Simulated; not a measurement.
Consider the formal loss of a carbene: `NB(Cl)CF` → `[CH2]` (triplet) + `NB(F)Cl`.

Gas-phase electronic energies from the program, PBE0-D4/def2-TZVP geometries. CCSD(T)/CBS is the MP2 limit (def2-TZVPP, def2-QZVPP) plus CCSD(T) − MP2 in def2-TZVPP, frozen cores. This one scheme is used for every species. Triplets are unrestricted, without spin–orbit coupling. One conformer a species, not always the lowest.

```tsv
species	SCS-MP2/def2-TZVPP energy (Eh)
`NB(Cl)CF`	-679.36770
`[CH2]` (triplet)	-39.05647
`NB(F)Cl`	-640.21927
```

Q: Work out ΔE.

A: ΔE = (-39.05647) + (-640.21927) − (-679.36770) = 0.09196 Eh = +57.7 kcal/mol. CCSD(T)/CBS gives +58.1 kcal/mol.

Largest T1 diagnostic among the species: 0.011.

From BLYP to BHLYP (50 % exact exchange), in def2-TZVPP and without D4, ΔE moves by −3.7 kcal/mol. At CCSD(T), def2-SVP lies −6.1 kcal/mol from the extrapolated value and def2-TZVPP −2.9 kcal/mol.

Wall times of runs on species here: PBE0-D4/def2-TZVP vibrational analysis (3 runs), 1.9 s to 2.9 min each. They ran on 2 threads of AMD EPYC 7R13 or Arm Neoverse V1 (where recorded). Some shared hosts; development build.
